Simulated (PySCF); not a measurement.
Unrelated species, one level of theory. Method: PySCF 2.14.0, density-fitted response routines, TDDFT PBE0/def2-SVPD, vertical, gas phase, core orbitals frozen in the response. Geometries: GFN2-xTB; one conformer of each isolated species. Triplets are in the Tamm–Dancoff approximation.

Task: Rank by computed lowest triplet energy, lowest first.
A. `O=C1CC(C(F)(F)F)=CO1`
B. `Oc1ccc(O)cc1`
C. `C#CC(=O)OCC=C`
D. `O=[PH]1C=CC=C1`
E. `C(C#CC(=O)C)(=O)C`
F. `C[C@H](O)C1CC1`
G. `C#CCC(=O)OC=C`

Result: D (2.53 eV), E (3.35 eV), B (3.67 eV), A (3.92 eV), G (4.22 eV), C (4.41 eV), F (6.75 eV).

```
              SMILES  T1 (eV)  α (au)  LUMO (eV)  gap (eV)  f (S1)    S1 mainly
      O=[PH]1C=CC=C1     2.53    66.7      -2.37      5.10   0.010    H→L (85%)
     CC(=O)C#CC(C)=O     3.35    80.3      -2.32      5.83   0.001    H→L (74%)
        Oc1ccc(O)cc1     3.67    77.0      -0.41      5.64   0.058    H→L (91%)
O=C1CC(C(F)(F)F)=CO1     3.92    63.9      -1.47      6.66   0.000  H-1→L (84%)
       C#CCC(=O)OC=C     4.22    78.6      -0.69      6.93   0.001  H-3→L (72%)
       C#CC(=O)OCC=C     4.41    77.4      -1.39      6.62   0.000  H-1→L (76%)
      C[C@H](O)C1CC1     6.75    63.6       0.69      8.43   0.015    H→L (90%)
```

H and L stand for HOMO and LUMO.

- `O=[PH]1C=CC=C1`: Löwdin shares by element: HOMO carbon 77% (atoms not listed hold the other 23%); LUMO carbon 75% (atoms not listed hold the other 25%).
- `CC(=O)C#CC(C)=O`: Löwdin shares by element: HOMO oxygen 67%, carbon 12% or more (atoms not listed hold the other 22%); LUMO carbon 61% or more (atoms not listed hold the other 39%).
- `Oc1ccc(O)cc1`: Löwdin shares by element: HOMO carbon 32% or more, oxygen 30% (atoms not listed hold the other 38%); LUMO carbon 73% or more (atoms not listed hold the other 27%).
- `O=C1CC(C(F)(F)F)=CO1`: Löwdin shares by element: HOMO carbon 53% or more, oxygen 28% (atoms not listed hold the other 19%); LUMO carbon 55% or more, oxygen 13% or more (atoms not listed hold the other 31%).
- `C#CCC(=O)OC=C`: Löwdin shares by element: HOMO carbon 61% or more, oxygen 23% (atoms not listed hold the other 17%); LUMO carbon 56% or more, oxygen 20% or more (atoms not listed hold the other 24%).
- `C#CC(=O)OCC=C`: Löwdin shares by element: HOMO carbon 73% or more, oxygen 9% or more (atoms not listed hold the other 18%); LUMO carbon 63% or more, oxygen 21% or more (atoms not listed hold the other 16%).
- `C[C@H](O)C1CC1`: Löwdin shares by element: HOMO oxygen 53%, carbon 28% or more (atoms not listed hold the other 19%); LUMO hydrogen 27% or more, oxygen 21%, carbon 14% or more (atoms not listed hold the other 38%).

Run times: 7 timed runs behind this (TDDFT PBE0/def2-SVPD; inputs of 11 to 16 atoms) took 15 to 64 s of wall time each (median 36 s), on one thread of various AMD EPYC and Arm Neoverse processors (where recorded). Some hosts were shared, so the times are rough.
